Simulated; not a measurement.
The numbers below are computed, except where a source is named.
Dynamic dipole polarisability and lines of the rutherfordium ion Rf2+, [Rn] 5f14 7s2. Level of theory: scalar-relativistic Kohn-Sham, LB94 model potential, spin-unpolarised, spherical densities, finite nucleus; Fermi nuclear charge, rms radius of each element as measured or else 0.836 A^(1/3) + 0.57 fm (a radial shooting solver on a logarithmic mesh with Libxc functionals). Time-dependent linear response with the Hartree and adiabatic LDA kernel, continuum included through the Sternheimer equations, no spin-orbit coupling, so fine structure and intercombination lines are absent. Lines are the poles of the dipole polarisability below minus the highest occupied eigenvalue, found on a grid refined at the orbital gaps; the lowest seven at most are given, and weak or close lines can be missed. The first line takes the name of the lowest orbital gap if no other gap lies below it; otherwise a line is named after a gap within 0.6 % of it, if that gap stands alone.

photon energy (eV),alpha (bohr^3)
0,23.86
1.267,24.23
2.957,26.07
4.647,30.39
6.337,40.86
8.027,81.68
9.717,-188.9
11.407,-32.03
13.097,-13.68
14.787,-6.356
16.477,-1.243
18.167,0.2839
19.857,6.285
21.547,-16.60
23.236,-2.754
24.926,0.1186

Lines (eV, oscillator strength): 9.269 (133.8 nm, 7s-7p), f = 2.23; 16.965 (73.08 nm, 7s-8p), f = 0.0284; 20.307 (61.06 nm, 7s-9p), f = 0.0137; 21.099 (58.76 nm, unassigned), f = 0.447. Higher lines, where found, are left out when the end of the mesh affects them. Those listed give 84 % of the static polarisability (sum of f/w^2). Orbital energy gaps for comparison: 7s-7p 8.425 eV; 7s-8p 17.018 eV; 5f-6d 19.412 eV; 7s-9p 20.382 eV. At laser wavelengths: 1550 nm 24.01, 1064 nm 24.17, 780 nm 24.45, 532 nm 25.18, 355 nm 27.08, 266 nm 30.44, 193 nm 41.76 bohr^3.

Timing: the calculation behind this took 9.7 s of wall time on one thread (processor not recorded).
